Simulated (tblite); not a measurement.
Species: C6H15O2P.
Atom-mapped SMILES: `[CH3:1][O:2][CH2:3][P@:4]([CH3:5])(=[O:6])[CH:7]([CH3:8])[CH3:9]` (hydrogens: H10, H11, H12 on C1; H13, H14 on C3; H15, H16, H17 on C5; H18 on C7; H19, H20, H21 on C8; H22, H23, H24 on C9)

Geometry (GFN2-xTB, Å), atoms numbered from 1 in this order:
```
atom  x, y, z in Å
C1     2.5596    1.0937    0.9496
O2     2.1543   -0.2569    0.9085
C3     1.7117   -0.6620   -0.3564
P4     0.0842    0.1143   -0.8558
C5    -0.5740   -1.0609   -2.1045
O6     0.2166    1.4766   -1.3962
C7    -0.9910    0.0306    0.6506
C8    -2.3872    0.4880    0.2477
C9    -0.9947   -1.3289    1.3306
H10    3.4217    1.2590    0.2925
H11    2.8409    1.2977    1.9811
H12    1.7519    1.7632    0.6438
H13    1.6101   -1.7484   -0.3153
H14    2.4417   -0.3993   -1.1394
H15   -0.7438   -2.0563   -1.7085
H16   -1.5003   -0.6446   -2.4940
H17    0.1500   -1.1047   -2.9166
H18   -0.5581    0.7758    1.3301
H19   -2.9954    0.6907    1.1276
H20   -2.3194    1.3985   -0.3461
H21   -2.8863   -0.2770   -0.3443
H22    0.0077   -1.5984    1.6532
H23   -1.3726   -2.0991    0.6616
H24   -1.6395   -1.2982    2.2077
```

All values are computed: GFN2-xTB (tblite) harmonic vibrations without scaling, gas phase. Errors from tens to a few hundred cm⁻¹ against measured bands are possible. One conformer, not necessarily the lowest.

Harmonic wavenumbers (cm⁻¹): 43.4, 60.9, 102.6, 127.3, 152.0, 177.0, 178.1, 208.4, 218.6, 230.2, 240.9, 280.8, 306.8, 339.9, 372.8, 416.7, 470.9, 596.7, 693.4, 757.9, 813.2, 845.6, 856.5, 931.9, 940.4, 959.0, 987.3, 1038.1, 1102.3, 1126.7, 1134.4, 1144.0, 1174.3, 1227.3, 1239.5, 1259.1, 1266.9, 1284.3, 1305.9, 1401.7, 1404.6, 1413.2, 1414.8, 1426.4, 1440.4, 1463.5, 1483.9, 1488.3, 1494.7, 1497.8, 1503.4, 2831.2, 2899.5, 2916.8, 2963.6, 2967.9, 3004.5, 3015.5, 3017.7, 3020.3, 3020.6, 3026.2, 3026.2, 3031.0, 3046.8, 3048.3.

A = 1694, B = 1083, C = 936.3 MHz; mass 150.081 u (most abundant isotopes); point group C1, symmetry number 1.

Problem. Zero-point energy?

Solution. ½Σν̃ = 44440 cm⁻¹ = 127.06 kcal/mol.

Problem. Entropy at 298.15 K, 1 bar (ideal gas, RRHO, classical rotation)?

Solution. Translation 40.95, rotation 29.62, vibration 40.52: S = 111.1 cal/(mol K).

Problem. And Cp and H(298.15 K) − H(0)?

Solution. Cp = 47.63 cal/(mol K), of which vibrations give 39.68 (their classical limit is 66 R = 131.2); H(298.15 K) − H(0) = 8.74 kcal/mol without the zero-point energy, 6.37 from vibrations.

Problem. Blend soft modes into free rotors: weight 1/[1 + (100 cm⁻¹/ν̃)⁴] for the oscillator and the rest for a rotor with moment μB/(μ + B), μ = h/(8π²ν), B = 10⁻⁴⁴ kg m². What vibrational entropy results?

Solution. 37.82 cal/(mol K) in place of 40.52, which changes −T·S at 298.15 K by +0.80 kcal/mol.

Problem. Which modes carry the vibrational entropy at 298.15 K?

Solution. 43.4 cm⁻¹: 5.10; 60.9 cm⁻¹: 4.43; 102.6 cm⁻¹: 3.40; 127.3 cm⁻¹: 2.99; 152.0 cm⁻¹: 2.65; 177.0 cm⁻¹: 2.36 cal/(mol K); the other 60 give 19.59 together.

Problem. How do the functions run with temperature in this model?

Solution. 
```
T (K)  S (cal/(mol K))  Cp (cal/(mol K))  H − H(0) (kcal/mol)  G − H(0) (kcal/mol)  ln q(vib)
  150             84.7              31.2                 2.90                -9.80       4.10
  250            103.2              42.2                 6.58               -19.22       7.88
  400            126.7              59.2                14.18               -36.50      13.23
  600            154.5              78.2                28.03               -64.69      19.94
  900            190.2              97.5                54.60              -116.56      29.24
```

q(vib) and H(0) count from the zero-point level.

Hindered rotation and anharmonicity are outside this model. Other conformers, if any are populated, would add a mixing term that is left out. The structure is chiral; the term R ln 2 for an equal mix with its mirror image is left out.
